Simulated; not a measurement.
Species: the silicon ion Si4+. Configuration: [Ne] (the NIST ground configuration). All-electron calculation, scalar-relativistic Kohn-Sham, r2SCAN, spin-unpolarised, spherical densities, finite nucleus; meta-GGA in the generalised Kohn-Sham scheme; Fermi nuclear charge, rms radius 3.1224 fm. Program: a radial shooting solver on a logarithmic mesh with Libxc functionals.

Unscreened Slater integrals over Kohn-Sham orbitals (hartree).

\begin{tabular}{lr}
integral & value \\ \hline
F0(2p,2p) & 1.7331 \\
F2(2p,2p) & 0.79752 \\
F0(2p,2s) & 1.6597 \\
G1(2p,2s) & 0.99176 \\
F0(2p,1s) & 2.4383 \\
G1(2p,1s) & 0.33081 \\
F0(2s,2s) & 1.6119 \\
F0(2s,1s) & 2.2792 \\
G0(2s,1s) & 0.18479 \\
F0(1s,1s) & 8.4625 \\
\end{tabular}

The run behind this took 0.05 s of wall time on one thread (processor not recorded).
